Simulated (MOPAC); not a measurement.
MOPAC input (AM1):

```
AM1 FORCE THERMO(298,298) PRECISE LET CHARGE=-1 GEO-OK AUX(PRECISION=9) THREADS=1
F3Sn

Sn   -0.21400726 1   -0.07839591 1    0.37190665 1
F     1.70016332 1    0.15309435 1    0.14433661 1
F    -0.17099796 1   -1.19415157 1   -1.21638328 1
F    -0.44201968 1    1.43930440 1   -0.81721955 1
```

Output:

```
 *******************************************************************************
 **                                                                           **
 **                              MOPAC v23.2.5                                **
 **                                                                           **
 *******************************************************************************
 ** MOPAC's Digital Object Identifier: https://doi.org/10.5281/zenodo.6511958 **
 **                                                                           **
 ** Please cite the open-source release paper for use of this MOPAC version:  **
 ** J. E. Moussa and J. J. P. Stewart (2026)                                  **
 ** MOPAC: An open-source semiempirical molecular orbital program             **
 ** J. Open Source Softw., 11(119), 8025, https://doi.org/10.21105/joss.08025 **
 *******************************************************************************

                              AM1 CALCULATION RESULTS

 *******************************************************************************
 *  AM1        - The AM1 Hamiltonian to be used
 *  GEO-OK     - OVERRIDE INTERATOMIC DISTANCE AND OTHER SAFETY CHECKS
 *
 *
 *
 *                 CHARGE ON SYSTEM = -1
 *
 *
 *
 *  LET        - OVERRIDE SOME SAFETY CHECKS
 *  PRECISE    - TIGHTER CRITERIA TO BE USED
 *  FORCE      - FORCE CALCULATION SPECIFIED
 *  AUX        - OUTPUT AUXILIARY INFORMATION
 *  THERMO     - THERMODYNAMIC QUANTITIES TO BE CALCULATED
 *******************************************************************************
AM1 FORCE THERMO(298,298) PRECISE LET CHARGE=-1 GEO-OK AUX(PRECISION=9) THREADS=1
 F3Sn

   ATOM   CHEMICAL          X               Y               Z
  NUMBER   SYMBOL      (ANGSTROMS)     (ANGSTROMS)     (ANGSTROMS)

     1      Sn         -0.21400726  *  -0.07839591  *   0.37190665  *
     2       F          1.70016332  *   0.15309435  *   0.14433661  *
     3       F         -0.17099796  *  -1.19415157  *  -1.21638328  *
     4       F         -0.44201968  *   1.43930440  *  -0.81721955  *

          CARTESIAN COORDINATES

    NO.       ATOM           X           Y           Z

     1        Sn         -0.2140     -0.0784      0.3719
     2         F          1.7002      0.1531      0.1443
     3         F         -0.1710     -1.1942     -1.2164
     4         F         -0.4420      1.4393     -0.8172

  F: (AM1): M.J.S. DEWAR AND E. G. ZOEBISCH, THEOCHEM, 180, 1 (1988).
 Sn: (AM1): J. J. P. STEWART, J. MOL. MOD., 10, 155-164 (2004)

           Empirical Formula: Sn F3  =     4 atoms

      MOLECULAR POINT GROUP   :   C3v

      RHF CALCULATION, NO. OF DOUBLY OCCUPIED LEVELS = 13

          HEAT OF FORMATION =    -235.265355 KCALS/MOLE

          CARTESIAN COORDINATE DERIVATIVES

   NUMBER  ATOM         X            Y            Z

     1      Sn      0.021940     0.020817     0.019913
     2       F     -0.012663    -0.004022    -0.003838
     3       F     -0.004637    -0.012379    -0.003837
     4       F     -0.004640    -0.004416    -0.012237

 DIPOLE           X         Y         Z       TOTAL
 POINT-CHG.    -6.875    -6.545    -6.245    11.362
 HYBRID         2.937     2.796     2.668     4.854
 SUM           -3.938    -3.749    -3.577     6.508

          GRADIENT NORM =   0.04339

          MOLECULAR WEIGHT =  175.69

          ROTATIONAL CONSTANTS IN CM(-1)

          A =    0.13905364   B =    0.13905364   C =    0.12379100

           PRINCIPAL MOMENTS OF INERTIA IN UNITS OF 10**(-40)*GRAM-CM**2

          A =      201.3090   B =      201.3090   C =      226.1291

          ORIENTATION OF MOLECULE IN FORCE CALCULATION

    NO.       ATOM         X         Y         Z

     1         Sn      -0.2306   -0.2195   -0.2095
     2          F       1.7109   -0.2195   -0.2095
     3          F      -0.1351    1.7196   -0.2095
     4          F      -0.1351   -0.1286    1.7275

    FIRST DERIVATIVES WILL BE USED IN THE CALCULATION OF SECOND DERIVATIVES

    FOR POINT-GROUP C3v  THERE ARE   6 UNIQUE SYMMETRY FUNCTIONS.


(To convert to Hartree/Bohr^2, multiply by (10^(-21) x N x a0^2)/(4.184 x 627.51) =  0.0642)

           FORCE MATRIX IN MILLIDYNES/ANGSTROM

                 Sn  1       F  2       F  3       F  4
 ------------------------------------------------------
    Sn    1   7.045131
     F    2   3.739012   3.755471
     F    3   3.738169   0.171590   3.755471
     F    4   3.738766   0.171590   0.171590   3.755471

          HEAT OF FORMATION =    -235.265355 KCALS/MOLE

          ZERO POINT ENERGY       3.430 KCAL/MOL

           NORMAL COORDINATE ANALYSIS (Total motion = 1 Angstrom)

   Root No.       1         2         3         4         5         6

                 1 E       1 E       1 A1      2 E       2 E       2 A1

                 160.2     160.2     209.9     615.9     615.9     637.4

           1   -0.0115    0.0389   -0.0575   -0.0693    0.0182   -0.0541
           2   -0.0274   -0.0314   -0.0548    0.0538    0.0503   -0.0515
           3    0.0414   -0.0099   -0.0523    0.0199   -0.0727   -0.0491
           4   -0.0117    0.0393   -0.0613    0.4550   -0.1194    0.3035
           5    0.3039   -0.0864    0.2137    0.0001   -0.0003    0.0022
           6   -0.2223   -0.2341    0.2039    0.0002    0.0002    0.0021
           7    0.3082   -0.0623    0.2104   -0.0162   -0.0168    0.0172
           8   -0.0435   -0.0267   -0.0717   -0.3302   -0.3351    0.3030
           9   -0.0917    0.3094    0.2039   -0.0003    0.0001    0.0021
          10   -0.2246   -0.2200    0.2104   -0.0059    0.0226    0.0172
          11   -0.0892    0.3092    0.2003   -0.0061    0.0214    0.0163
          12    0.0553   -0.0133   -0.0812   -0.1241    0.4538    0.3026

           MASS-WEIGHTED COORDINATE ANALYSIS (NORMAL COORDINATES)

   Root No.       1         2         3         4         5         6

                 1 E       1 E       1 A1      2 E       2 E       2 A1

                 160.2     160.2     209.9     615.9     615.9     637.4

           1   -0.0505    0.1706   -0.2506   -0.2801    0.0733   -0.2366
           2   -0.1202   -0.1377   -0.2385    0.2176    0.2026   -0.2253
           3    0.1816   -0.0436   -0.2276    0.0804   -0.2930   -0.2149
           4   -0.0204    0.0690   -0.1068    0.7358   -0.1925    0.5313
           5    0.5331   -0.1517    0.3723    0.0002   -0.0005    0.0039
           6   -0.3900   -0.4109    0.3552    0.0004    0.0004    0.0037
           7    0.5408   -0.1094    0.3666   -0.0262   -0.0271    0.0300
           8   -0.0763   -0.0469   -0.1250   -0.5340   -0.5403    0.5305
           9   -0.1609    0.5432    0.3552   -0.0005    0.0001    0.0037
          10   -0.3940   -0.3862    0.3666   -0.0096    0.0365    0.0300
          11   -0.1565    0.5427    0.3490   -0.0099    0.0345    0.0286
          12    0.0970   -0.0233   -0.1415   -0.2007    0.7318    0.5298

          DESCRIPTION OF VIBRATIONS

 VIBRATION          2    1E          ATOM PAIR     ENERGY CONTRIBUTION    RADIAL
 FREQUENCY           160.20         Sn1 -- F 4         +44.4% ( 59.0%)      0.1%
 TRANSITION DIPOLE   0.7469         Sn1 -- F 3         +32.7% ( 50.6%)      1.4%
 TRAVEL (Ang.)       0.2526         Sn1 -- F 2         +22.9% ( 42.3%)      7.1%
 REDUCED MASS        6.5959
 EFFECTIVE MASS     26.1223
 FORCE CONSTANT      0.0997

 VIBRATION          3    1A1         ATOM PAIR     ENERGY CONTRIBUTION    RADIAL
 FREQUENCY           209.93         Sn1 -- F 4         +33.3% ( 62.6%)      2.8%
 TRANSITION DIPOLE   1.9553         Sn1 -- F 2         +33.3% ( 62.6%)      2.8%
 TRAVEL (Ang.)       0.2024         Sn1 -- F 3         +33.3% ( 62.6%)      2.8%
 REDUCED MASS        7.8378
 EFFECTIVE MASS     40.3533
 FORCE CONSTANT      0.2035

 VIBRATION          5    2E          ATOM PAIR     ENERGY CONTRIBUTION    RADIAL
 FREQUENCY           615.93         Sn1 -- F 4         +60.5% ( 79.7%)     95.0%
 TRANSITION DIPOLE   2.0407         Sn1 -- F 3         +33.7% ( 59.4%)     86.1%
 TRAVEL (Ang.)       0.1089         Sn1 -- F 2          +5.8% ( 24.6%)     35.7%
 REDUCED MASS        9.2285
 EFFECTIVE MASS     27.3003
 FORCE CONSTANT      2.0628

 VIBRATION          6    2A1         ATOM PAIR     ENERGY CONTRIBUTION    RADIAL
 FREQUENCY           637.41         Sn1 -- F 4         +33.3% ( 58.6%)     85.5%
 TRANSITION DIPOLE   2.0051         Sn1 -- F 3         +33.3% ( 58.6%)     85.5%
 TRAVEL (Ang.)       0.1202         Sn1 -- F 2         +33.3% ( 58.6%)     85.5%
 REDUCED MASS        7.3195
 EFFECTIVE MASS     28.8314
 FORCE CONSTANT      1.7522

      SYMMETRY NUMBER FOR POINT-GROUP C3v =  3

          SYSTEM IS A GROUND STATE

 F3Sn

          MOLECULE IS NOT LINEAR

          THERE ARE  6 GENUINE VIBRATIONS IN THIS SYSTEM
          THIS THERMODYNAMICS CALCULATION IS LIMITED TO
          MOLECULES WHICH HAVE NO INTERNAL ROTATIONS

                    CALCULATED THERMODYNAMIC PROPERTIES
                                          *
   TEMP. (K)   PARTITION FUNCTION   H.O.F.    ENTHALPY  HEAT CAPACITY ENTROPY
                                   KCAL/MOL   CAL/MOLE    CAL/K/MOL  CAL/K/MOL

 298.00  VIB.     0.6300D+01                  1404.4593     8.5555     8.3705
         ROT.     0.3600D+05                   888.2803     2.9808    23.8289
         INT.     0.2268D+06                  2292.7396    11.5364    32.1995
         TRA.     0.2251D+28                  1480.4672     4.9680    41.3955
         TOT.                     -235.265    3773.2068    16.5044    73.5950

   *: NOTE: HEATS OF FORMATION ARE RELATIVE TO THE
            ELEMENTS IN THEIR STANDARD STATE AT 298K
              (=  Standard Enthalpy of Formation).

            Hvib:  Zero-point energy is not included.
                   frequencies of less than zero cm-1 are not included.
            Hrot = (3/2)RT
            Htra = (3/2)RT + pV = (5/2)RT

            Heat capacity is Cp, not Cv

          For more information, see: HTTP://OpenMOPAC.net/Manual/thermochemistry.html

           FORCE CONSTANT IN CARTESIAN COORDINATES (Millidynes/A)

    ATOM   CHEMICAL       X               Y               Z
   NUMBER   SYMBOL  FORCE CONSTANT  FORCE CONSTANT  FORCE CONSTANT

      1      Sn        4.065232        4.021446        3.983547
      2       F        3.747634        0.156596        0.154390
      3       F        0.163758        3.740473        0.154390
      4       F        0.163758        0.160776        3.734086

 **********************
 *                    *
 * JOB ENDED NORMALLY *
 *                    *
 **********************

 == MOPAC DONE ==
```

The dipole moment of an ion depends on the origin.
